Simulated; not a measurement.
Harmonic frequencies (cm⁻¹) at PBE0-D4/def2-TZVP from the program: 208, 280, 335, 396, 468, 487, 556, 636, 665, 705, 774, 832, 939, 981, 1044, 1138, 1294, 1334, 1655, 2246, 2268, 3497, 3607, 3608.

Each molecule was computed in one conformer, which needn't be the lowest.

Task: Which molecule is it?
A. `N[Si]1(F)CN1`
B. `NC1(F)N[SiH2]1`
C. `CSCS`
D. `[AlH2][BH]O[SiH3]`

Result: B.

Wall-clock times of runs on species here: PBE0-D4/def2-TZVP vibrational analysis (4 runs), 68 s to 3.7 min each. They ran on 2 to 4 threads of various Arm Neoverse and Intel Xeon processors. Shared hosts; development build.
